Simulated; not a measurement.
Species: H2BO, SMILES `[BH-]O` (charge -1, multiplicity 1).

Question: Give a relaxed geometry from PBE0-D3(BJ)/def2-TZVPD run with an electronic-structure code.

Answer: This is not unique; one that fits is the end point of this relaxation (other conformers can exist; outside a Z-matrix the atoms follow the SMILES, hydrogens last).
Cartesian coordinates (Å) in one orientation:
```xyz
4

B      0.631     0.601    -0.007
O     -0.760     0.436     0.004
H      1.168    -0.542    -0.007
H     -1.039    -0.495     0.010
```
